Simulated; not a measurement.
# Nudged elastic band run: C2H9BClN

Input file:

```yaml
crystal:
  periodic: [false, false, false]
  atoms:
    - { symbol: B, position_ang: [-0.02799, 0.15423, 0.092715] }
    - { symbol: "N", position_ang: [-0.028853, 0.043391, 1.506312] }
    - { symbol: H, position_ang: [-0.883817, 0.037427, 2.053917] }
    - { symbol: H, position_ang: [0.802552, 0.198144, 2.068238] }
    - { symbol: C, position_ang: [1.350288, 0.303081, -0.670254] }
    - { symbol: H, position_ang: [1.555332, -0.619072, -1.2444] }
    - { symbol: H, position_ang: [1.31008, 1.117523, -1.414031] }
    - { symbol: H, position_ang: [2.218592, 0.481693, -0.014625] }
    - { symbol: C, position_ang: [-1.40213, 0.093097, -0.688895] }
    - { symbol: H, position_ang: [-2.281754, -0.107096, -0.055132] }
    - { symbol: H, position_ang: [-1.577112, 1.051977, -1.210199] }
    - { symbol: H, position_ang: [-1.372745, -0.675855, -1.480539] }
    - { symbol: Cl, position_ang: [0.306174, -3.281471, 1.308678] }
    - { symbol: H, position_ang: [0.171881, -1.98417, 1.422815] }
basis:
  gaussian: { orbitals: def2-SVP }
hamiltonian:
  xc: b3lyp
neb:
  order_check: false
  images: 9
  f_tol: 0.03
  max_iterations: 60
  final_atoms:
    - { symbol: B, position_ang: [0.01049489, -0.61390268, 0.03636886] }
    - { symbol: "N", position_ang: [0.01455049, -0.08870798, 1.61534331] }
    - { symbol: H, position_ang: [-0.80823918, -0.4501423, 2.10589063] }
    - { symbol: H, position_ang: [0.01174088, 0.93354298, 1.6790024] }
    - { symbol: C, position_ang: [1.3772163, -0.09466242, -0.63242239] }
    - { symbol: H, position_ang: [1.45415952, -0.46715917, -1.66734187] }
    - { symbol: H, position_ang: [1.42632922, 1.00966743, -0.69343369] }
    - { symbol: H, position_ang: [2.28490733, -0.4427934, -0.10700774] }
    - { symbol: C, position_ang: [-1.36278088, -0.10129753, -0.62390751] }
    - { symbol: H, position_ang: [-2.26561402, -0.45600129, -0.09455491] }
    - { symbol: H, position_ang: [-1.41870212, 1.00289628, -0.68208558] }
    - { symbol: H, position_ang: [-1.44291382, -0.47170424, -1.65933521] }
    - { symbol: Cl, position_ang: [0.01606721, -2.50161483, 0.29866438] }
    - { symbol: H, position_ang: [0.84328217, -0.44522185, 2.09941931] }
  initial_path:
    images:
      - { positions_ang: [[-0.02799, 0.15423, 0.092715], [-0.028853, 0.043391, 1.506312], [-0.883817, 0.037427, 2.053917], [0.802552, 0.198144, 2.068238], [1.350288, 0.303081, -0.670254], [1.555332, -0.619072, -1.2444], [1.31008, 1.117523, -1.414031], [2.218592, 0.481693, -0.014625], [-1.40213, 0.093097, -0.688895], [-2.281754, -0.107096, -0.055132], [-1.577112, 1.051977, -1.210199], [-1.372745, -0.675855, -1.480539], [0.306174, -3.281471, 1.308678], [0.171881, -1.98417, 1.422815]] }
      - { positions_ang: [[-0.02219413, 0.12419669, 0.07577015], [-0.02167423, 0.02235743, 1.58641759], [-0.88103035, -0.03927768, 2.12915308], [0.8195099, 0.19567734, 2.1431785], [1.35703225, 0.24718553, -0.69544803], [1.58561808, -0.69885724, -1.19625444], [1.29755541, 1.00721147, -1.48221991], [2.20661662, 0.4926182, -0.04945133], [-1.3991293, 0.08247116, -0.70848107], [-2.21584005, -0.2645951, -0.16172367], [-1.65869857, 1.0240034, -1.05797805], [-1.33591561, -0.51521854, -1.55950914], [0.26116536, -3.03849804, 1.17043242], [0.14748262, -1.82637561, 1.48071389]] }
      - { positions_ang: [[-0.01639826, 0.09416339, 0.05882529], [-0.01449546, 0.00132385, 1.66652319], [-0.8782437, -0.11598237, 2.20438917], [0.83646781, 0.19321069, 2.21811901], [1.36377649, 0.19129005, -0.72064206], [1.61590415, -0.77864248, -1.14810887], [1.28503082, 0.89689995, -1.55040882], [2.19464124, 0.50354339, -0.08427765], [-1.39612861, 0.07184532, -0.72806713], [-2.14992609, -0.42209421, -0.26831535], [-1.74028515, 0.9960298, -0.90575711], [-1.29908621, -0.35458208, -1.63847928], [0.21615671, -2.79552507, 1.03218684], [0.12308425, -1.66858122, 1.53861278]] }
      - { positions_ang: [[-0.01060239, 0.06413008, 0.04188044], [-0.00731669, -0.01970972, 1.74662878], [-0.87545704, -0.19268705, 2.27962525], [0.85342571, 0.19074403, 2.29305951], [1.37052074, 0.13539458, -0.74583609], [1.64619023, -0.85842771, -1.09996331], [1.27250623, 0.78658842, -1.61859773], [2.18266586, 0.51446859, -0.11910398], [-1.39312791, 0.06121947, -0.7476532], [-2.08401214, -0.57959331, -0.37490702], [-1.82187172, 0.96805619, -0.75353616], [-1.26225682, -0.19394562, -1.71744942], [0.17114807, -2.55255211, 0.89394126], [0.09868587, -1.51078683, 1.59651167]] }
      - { positions_ang: [[-0.00480652, 0.03409677, 0.02493558], [-0.00013793, -0.04074329, 1.82673437], [-0.87267039, -0.26939174, 2.35486133], [0.87038362, 0.18827737, 2.36800001], [1.37726498, 0.0794991, -0.77103012], [1.67647631, -0.93821295, -1.05181774], [1.25998164, 0.67627689, -1.68678664], [2.17069048, 0.52539379, -0.15393031], [-1.39012721, 0.05059363, -0.76723927], [-2.01809819, -0.73709242, -0.48149869], [-1.90345829, 0.94008259, -0.60131522], [-1.22542742, -0.03330916, -1.79641956], [0.12613943, -2.30957914, 0.75569568], [0.0742875, -1.35299244, 1.65441056]] }
      - { positions_ang: [[0.00098935, 0.00406347, 0.00799073], [0.00704084, -0.06177687, 1.90683997], [-0.86988374, -0.34609642, 2.43009742], [0.88734152, 0.18581072, 2.44294052], [1.38400923, 0.02360363, -0.79622414], [1.70676239, -1.01799819, -1.00367218], [1.24745705, 0.56596536, -1.75497555], [2.15871511, 0.53631898, -0.18875663], [-1.38712652, 0.03996779, -0.78682533], [-1.95218424, -0.89459152, -0.58809036], [-1.98504487, 0.91210899, -0.44909427], [-1.18859803, 0.12732729, -1.8753897], [0.08113078, -2.06660618, 0.61745009], [0.04988912, -1.19519805, 1.71230945]] }
      - { positions_ang: [[0.00289046, -0.11952976, 0.01366636], [0.00854277, -0.06716309, 1.84854064], [-0.85755483, -0.3669056, 2.36525606], [0.71222139, 0.33535717, 2.29015289], [1.38265064, -4.958e-05, -0.76346379], [1.65624181, -0.90783039, -1.13640612], [1.28323148, 0.65470578, -1.54266718], [2.18395355, 0.34049651, -0.17240685], [-1.38225739, 0.01171473, -0.75424177], [-2.01487019, -0.80687348, -0.48938327], [-1.87177632, 0.93026645, -0.49569254], [-1.23946119, 0.00752099, -1.8321788], [0.06811807, -2.15360791, 0.55369295], [0.20856773, -1.04520281, 1.78973142]] }
      - { positions_ang: [[0.00479157, -0.24312299, 0.01934198], [0.0100447, -0.07254931, 1.7902413], [-0.84522591, -0.38771478, 2.3004147], [0.53710126, 0.48490362, 2.13736527], [1.38129206, -0.02370279, -0.73070344], [1.60572124, -0.79766258, -1.26914006], [1.31900592, 0.74344619, -1.33035881], [2.20919199, 0.14467403, -0.15605707], [-1.37738826, -0.01653834, -0.7216582], [-2.07755615, -0.71915543, -0.39067618], [-1.75850777, 0.94842391, -0.5422908], [-1.29032434, -0.11228532, -1.7889679], [0.05510535, -2.24060964, 0.48993581], [0.36724634, -0.89520757, 1.8671534]] }
      - { positions_ang: [[0.00669268, -0.36671622, 0.02501761], [0.01154663, -0.07793553, 1.73194197], [-0.832897, -0.40852395, 2.23557335], [0.36198114, 0.63445008, 1.98457765], [1.37993347, -0.047356, -0.69794309], [1.55520067, -0.68749478, -1.401874], [1.35478035, 0.8321866, -1.11805044], [2.23443044, -0.05114844, -0.13970729], [-1.37251914, -0.0447914, -0.68907464], [-2.14024211, -0.63143738, -0.29196909], [-1.64523922, 0.96658137, -0.58888906], [-1.3411875, -0.23209163, -1.74575701], [0.04209264, -2.32761137, 0.42617867], [0.52592495, -0.74521233, 1.94457537]] }
      - { positions_ang: [[0.00859378, -0.49030945, 0.03069323], [0.01304856, -0.08332175, 1.67364264], [-0.82056809, -0.42933313, 2.17073199], [0.18686101, 0.78399653, 1.83179003], [1.37857489, -0.07100921, -0.66518274], [1.50468009, -0.57732697, -1.53460793], [1.39055479, 0.92092701, -0.90574206], [2.25966888, -0.24697092, -0.12335752], [-1.36765001, -0.07304447, -0.65649108], [-2.20292806, -0.54371934, -0.193262], [-1.53197067, 0.98473882, -0.63548732], [-1.39205066, -0.35189794, -1.70254611], [0.02907993, -2.4146131, 0.36242153], [0.68460356, -0.59521709, 2.02199734]] }
      - { positions_ang: [[0.01049489, -0.61390268, 0.03636886], [0.01455049, -0.08870798, 1.61534331], [-0.80823918, -0.4501423, 2.10589063], [0.01174088, 0.93354298, 1.6790024], [1.3772163, -0.09466242, -0.63242239], [1.45415952, -0.46715917, -1.66734187], [1.42632922, 1.00966743, -0.69343369], [2.28490733, -0.4427934, -0.10700774], [-1.36278088, -0.10129753, -0.62390751], [-2.26561402, -0.45600129, -0.09455491], [-1.41870212, 1.00289628, -0.68208558], [-1.44291382, -0.47170424, -1.65933521], [0.01606721, -2.50161483, 0.29866438], [0.84328217, -0.44522185, 2.09941931]] }
```

Command:

```bash
$ dft run input.yaml --threads 4 --pin off --max-ram 5120MiB --backend cpu --events-out ev --progress --plain --runs-dir out
```

Output, in part (warnings, iteration lines, the closing report on the highest movable image, with atoms numbered from 0):

```
NEB end point (image 0): max|allowed force component| = 5.065e-3 eV/Å (the criterion of neb.relax_end_points is 1.000e-2)
NEB end point (image 10): max|allowed force component| = 6.965e-3 eV/Å (the criterion of neb.relax_end_points is 1.000e-2)
NEB iter   1: max|band force component| = 1.307e1 eV/Å  barrier→ = 3.5073 eV  barrier← = 3.7845 eV  Δτ_max = 0.2000 Å  (288 SCF iters)
NEB iter   2: max|band force component| = 2.593e0 eV/Å  barrier→ = 1.9066 eV  barrier← = 2.1838 eV  Δτ_max = 0.2000 Å  (249 SCF iters)
NEB iter   3: max|band force component| = 2.827e0 eV/Å  barrier→ = 0.9777 eV  barrier← = 1.2548 eV  Δτ_max = 0.1028 Å  (251 SCF iters)
NEB iter   4: max|band force component| = 1.160e0 eV/Å  barrier→ = 0.7217 eV  barrier← = 0.9989 eV  Δτ_max = 0.1976 Å  (254 SCF iters)
NEB iter   5: max|band force component| = 8.548e-1 eV/Å  barrier→ = 0.5881 eV  barrier← = 0.8653 eV  Δτ_max = 0.1632 Å  (255 SCF iters)
NEB iter   6: max|band force component| = 6.319e-1 eV/Å  barrier→ = 0.6380 eV  barrier← = 0.9152 eV  Δτ_max = 0.1978 Å  (248 SCF iters)
NEB iter   7: max|band force component| = 6.200e-1 eV/Å  barrier→ = 0.6771 eV  barrier← = 0.9543 eV  CI = image 4  Δτ_max = 0.1289 Å  (248 SCF iters)
NEB iter   8: max|band force component| = 4.456e-1 eV/Å  barrier→ = 0.6596 eV  barrier← = 0.9367 eV  CI = image 4  Δτ_max = 0.1982 Å  (254 SCF iters)
NEB iter   9: max|band force component| = 3.011e-1 eV/Å  barrier→ = 0.6340 eV  barrier← = 0.9112 eV  CI = image 4  Δτ_max = 0.1983 Å  (244 SCF iters)
NEB iter  10: max|band force component| = 2.368e-1 eV/Å  barrier→ = 0.6207 eV  barrier← = 0.8978 eV  CI = image 4  Δτ_max = 0.1997 Å  (242 SCF iters)
NEB iter  11: max|band force component| = 5.287e-1 eV/Å  barrier→ = 0.6139 eV  barrier← = 0.8910 eV  CI = image 4  Δτ_max = 0.0992 Å  (246 SCF iters)
NEB iter  12: max|band force component| = 3.162e-1 eV/Å  barrier→ = 0.6114 eV  barrier← = 0.8885 eV  CI = image 4  Δτ_max = 0.0660 Å  (241 SCF iters)
NEB iter  13: max|band force component| = 1.673e-1 eV/Å  barrier→ = 0.6107 eV  barrier← = 0.8879 eV  CI = image 4  Δτ_max = 0.0988 Å  (242 SCF iters)
NEB iter  14: max|band force component| = 3.124e-1 eV/Å  barrier→ = 0.6105 eV  barrier← = 0.8877 eV  CI = image 4  Δτ_max = 0.0494 Å  (209 SCF iters)
NEB iter  15: max|band force component| = 6.051e-2 eV/Å  barrier→ = 0.6104 eV  barrier← = 0.8876 eV  CI = image 4  Δτ_max = 0.0986 Å  (199 SCF iters)
NEB iter  16: max|band force component| = 2.905e-1 eV/Å  barrier→ = 0.6104 eV  barrier← = 0.8876 eV  CI = image 4  Δτ_max = 0.0495 Å  (204 SCF iters)
NEB iter  17: max|band force component| = 3.839e-2 eV/Å  barrier→ = 0.6104 eV  barrier← = 0.8876 eV  CI = image 4  Δτ_max = 0.0518 Å  (192 SCF iters)
NEB iter  18: max|band force component| = 4.370e-2 eV/Å  barrier→ = 0.6104 eV  barrier← = 0.8876 eV  CI = image 4  Δτ_max = 0.0138 Å  (185 SCF iters)
NEB iter  19: max|band force component| = 1.051e-2 eV/Å  barrier→ = 0.6104 eV  barrier← = 0.8876 eV  CI = image 4  Δτ_max = 0.0000 Å  (429 SCF iters)
Total energy: -16904.89498385 eV, -621.2434321071 hartree
Atom 0 at     0.004435    -0.151574     0.048890 Å, force    -0.000215     0.001549     0.000122 eV/Å
Atom 1 at    -0.027887    -0.076102     1.575500 Å, force    -0.000635    -0.000295    -0.000243 eV/Å
Atom 2 at    -0.905733     0.210278     2.009222 Å, force     0.000066     0.000056    -0.000155 eV/Å
Atom 3 at     0.770407     0.360046     2.037278 Å, force     0.000140    -0.000548     0.000090 eV/Å
Atom 4 at     1.389060     0.131021    -0.632199 Å, force    -0.000303     0.000082     0.000030 eV/Å
Atom 5 at     1.464005    -0.337587    -1.624661 Å, force     0.000144    -0.000143    -0.000146 eV/Å
Atom 6 at     1.484825     1.224927    -0.786258 Å, force     0.000064    -0.000228     0.000003 eV/Å
Atom 7 at     2.251928    -0.196038    -0.031363 Å, force     0.000221    -0.000177    -0.000067 eV/Å
Atom 8 at    -1.384799    -0.116454    -0.678949 Å, force     0.000097    -0.001198    -0.000018 eV/Å
Atom 9 at    -2.195857    -0.592415    -0.106089 Å, force    -0.000100     0.000055     0.000061 eV/Å
Atom 10 at    -1.667329     0.943581    -0.840173 Å, force     0.000299     0.000198     0.000144 eV/Å
Atom 11 at    -1.342384    -0.588733    -1.671605 Å, force    -0.000151     0.000149    -0.000111 eV/Å
Atom 12 at     0.219911    -2.708992     0.779621 Å, force     0.000213    -0.000227    -0.000338 eV/Å
Atom 13 at     0.079917    -1.289058     1.595386 Å, force     0.000160     0.000727     0.000627 eV/Å
Dipole moment:    -0.106108     1.121996     0.368674 e Å
```

It converged. A vibrational analysis at the climbing image gives one clearly imaginary mode, 744i cm⁻¹: a first-order saddle point. The orbitals stay closed-shell, which can raise the energy where a bond breaks towards radicals; this wasn't checked here.

Final band (atoms are numbered from 1 in the order of the input):

```
image  path coordinate (Å)  energy (eV)  Cl13–H14 (Å)  B1–Cl13 (Å)  N2–H14 (Å)
    0                 0.00         0.00          1.31         3.66        2.04
    1                 0.55         0.00          1.31         3.65        2.03
    2                 1.10         0.03          1.31         3.47        1.99
    3                 1.65         0.17          1.34         3.06        1.76
    4                 2.20         0.61          1.64         2.67        1.22
    5                 2.64         0.29          1.90         2.27        1.06
    6                 3.09        -0.14          2.24         1.97        1.03
    7                 3.53        -0.21          2.51         1.92        1.02
    8                 3.97        -0.24          2.59         1.91        1.02
    9                 4.41        -0.26          2.71         1.91        1.02
   10                 4.85        -0.28          2.86         1.91        1.02
```

The run took 4.6 min on 4 threads of Arm Neoverse V2, with other jobs on the host, peak memory 0.29 GiB.
